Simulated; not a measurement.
`CC(=N)C[SiH3]` + HCl → `[SiH3]Cl` + `CC(C)=N`  (ligand exchange at the Si–C bond)

Gas-phase electronic energies from the program, PBE0-D4/def2-TZVP geometries. CBS: MP2 limit from def2 TZ/QZ plus the TZ coupled-cluster correction, frozen cores. This one scheme is used for every species. DFT in def2-TZVPP. Each species was taken in one conformer, which may not be the lowest.

`CC(=N)C[SiH3]`:

Cartesian coordinates in Å:
```
C 1.094 1.132 -0.765
C 0.478 -0.238 -0.741
N 1.075 -1.315 -1.045
C -0.951 -0.305 -0.299
Si -1.098 -0.477 1.575
H 2.159 1.086 -0.994
H 0.959 1.636 0.196
H 0.598 1.751 -1.519
H 2.044 -1.129 -1.304
H -1.427 -1.183 -0.742
H -1.505 0.588 -0.603
H -0.506 -1.762 2.021
H -0.388 0.643 2.252
H -2.532 -0.428 1.968
```

HCl:

```xyz
2

Cl    0.333    0.536   -0.105
H    -0.333   -0.536    0.105
```

`[SiH3]Cl`:

Z-matrix (Å, degrees):
```
Si
Cl 1 2.054
H 1 1.481 2 108.5
H 1 1.481 2 108.5 3 -120.0
H 1 1.481 2 108.5 3 120.0
```

`CC(C)=N`:

Z-matrix (Å, degrees):
```
C
C 1 1.502
H 1 1.091 2 111.6
H 1 1.094 2 110.5 3 121.2
H 1 1.094 2 110.4 3 -121.1
C 2 1.497 1 115.9 3 -179.5
N 2 1.268 1 125.1 3 0.5
H 6 1.094 2 110.6 1 -58.5
H 6 1.088 2 110.2 1 -179.6
H 6 1.094 2 110.5 1 59.5
H 7 1.021 2 110.6 1 -0.0
```

```json
{"level": "ωB97X-V", "ΔE (kcal/mol)": "-23.3"}
{"level": "ωB97M-V", "ΔE (kcal/mol)": "-23.1"}
{"level": "B2PLYP", "ΔE (kcal/mol)": "-24.3"}
{"level": "HF/def2-TZVPP", "ΔE (kcal/mol)": "-27.7"}
```

Question: What does CCSD(T)/CBS give? (Best estimate.)

Answer: The calculation gave: -23.0 kcal/mol. The listed levels differ from it by -0.3, -0.1, -1.3, -4.7 kcal/mol.

Largest T1 diagnostic among the species: 0.012.

The D4 term adds +2.0 kcal/mol with B3LYP and +1.2 kcal/mol with PBE0; it sums over pairs of atoms, weighted by their polarisabilities, and B3LYP, whose exchange is more repulsive, gets the larger term. In def2-TZVPP, CCSD(T) changes the Hartree–Fock value by +5.6 kcal/mol (the triples alone add +0.7 kcal/mol) and MP2 changes it by +5.0 kcal/mol.

B3LYP here is the variant with VWN-RPA as its local correlation; programs differ in this.

CCSD(T)/CBS has its own doubt, a few kJ/mol and more with outer-core shells, so smaller differences from it don't rank the levels.

Wall times of runs on species here (2 to 14 atoms): PBE0-D4/def2-TZVPP single point (4 runs), 0.2 to 7 s each on 2 to 4 threads; B97M-V/def2-TZVPP single point (3 runs), 0.7 to 18 s each on 2 threads; wB97X-V/def2-TZVPP single point (4 runs), 0.6 to 17 s each on 2 to 4 threads; PBE0-D4/def2-TZVP vibrational analysis (3 runs), 1.5 s to 4.8 min each on 2 threads; PBE0-D4/def2-TZVP relaxation (4 runs), 0.65 to 47 s each on 2 to 4 threads; CCSD(T)/def2-TZVPP single point (4 runs), 0.25 s to 5.3 min each on 2 to 4 threads. They ran on Arm Neoverse V1 or Intel Xeon at 2.5 GHz (where recorded). Some hosts were shared, and the program was a development build.
